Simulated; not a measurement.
Results of a calculation; reference values are marked as such.
All-electron atom: Fr2+ in [Xe] 4f14 5d10 6s1 6p5 7p1 (not the ground configuration).

Code: a radial shooting solver on a logarithmic mesh with Libxc functionals. Model: Dirac Kohn-Sham, revPBE, spin-unpolarised, spherical densities, finite nucleus; open shells fill j = l - 1/2 first; Fermi nuclear charge, rms radius 5.6951 fm.

Energy parts (eV):
part                       energy
total                  -661688.85
kinetic                 787728.59
electron-nucleus      -1686612.80
Hartree                 248964.21
exchange-correlation    -11768.85

Orbitals (lengths in bohr, moments of r in powers of bohr; r(90%) holds 90 % of the orbital's charge):
orbital  occ.  eigenvalue (eV)  r(90%)   <1/r>
1s1/2       2        -101126.1  0.0273   111.3
2s1/2       2        -18501.74  0.0969   27.82
2p1/2       2        -17819.43  0.0843   27.79
2p3/2       4        -14910.80  0.0969   21.36
3s1/2       2        -4580.398   0.236   10.17
3p1/2       2        -4268.264   0.227   10.09
3p3/2       4        -3608.280   0.251   8.398
3d3/2       4        -3099.808   0.226   8.300
3d5/2       6        -2962.255   0.233   7.941
4s1/2       2        -1125.327   0.502   4.345
4p1/2       2        -986.7248   0.507   4.237
4p3/2       4        -819.7783   0.557   3.655
4d3/2       4        -595.0800   0.572   3.467
4d5/2       6        -564.0086   0.587   3.341
4f5/2       6        -270.3065   0.618   3.044
4f7/2       8        -262.6854   0.626   2.996
5s1/2       2        -243.3461    1.06   1.873
5p1/2       2        -192.3915    1.13   1.759
5p3/2       4        -156.6023    1.24   1.547
5d3/2       4         -82.7679    1.48   1.306
5d5/2       6         -77.7535    1.53   1.261
6s1/2       1         -48.7716    2.43  0.7679
6p1/2       2         -35.1651    2.76  0.6739
6p3/2       3         -29.6531    3.07  0.5974
7s1/2       0         -14.1952    5.54  0.3242
6d3/2       0         -14.1458    4.51  0.4159
6d5/2       0         -13.6632    4.65  0.4027
7p1/2       1         -10.9428    6.46  0.2756
7p3/2       0          -9.9678    6.98  0.2532

The highest occupied level is 7p1/2 at -10.943 eV. The configuration is held as typed, so some empty levels lie below it. The electron density at the nucleus is 4.089e+06 e/bohr^3. The density falls to 0.001 e/bohr^3 at r = 4.88 bohr.

Time and hardware: the run behind this took 0.16 s on one thread (processor not recorded).
